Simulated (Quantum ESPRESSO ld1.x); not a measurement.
Cf LXXX, configuration [Ar] 3d1. Calculated with ld1.x of Quantum ESPRESSO 7.5: scalar-relativistic Kohn-Sham, revPBE, spin-unpolarised, spherical densities, point nucleus.

Normalised radial functions P(r) = r R(r), r in bohr:

```
   r/bohr * 1s, o 3s (the largest magnitude, 7.8, reaches the edge; | marks zero, & curves that meet)
 0.001205                             |  o          *
  0.00166                             |  o             *
 0.002286                             |   o               *
 0.003148                             |   o                  *
 0.004335                             |   o                    *
  0.00597                             |   o                      *
 0.008222                             |  o                       *
  0.01141                             | o                      *
  0.01572                            o|                    *
  0.02165                         o   |             *
  0.02981                       o     |       *
  0.04105                       o     |  *
  0.05653                           o |*
  0.07785                             *     o
   0.1072                             *          o
   0.1476                             *         o
   0.2033                             *    o
   0.2822                             *o
   0.3887                             &
```

1s: eigenvalue -142882 eV, 0 radial nodes, <r> = 0.0124 bohr, 90 % of the charge inside 0.0231 bohr. 3s: eigenvalue -12805.0 eV, 2 radial nodes at r = 0.0139, 0.0609 bohr, <r> = 0.128 bohr, 90 % of the charge inside 0.187 bohr.

The run behind this needed 1.3 s on one thread of Intel Xeon at 2.6 GHz. The host was shared, so the time is rough.
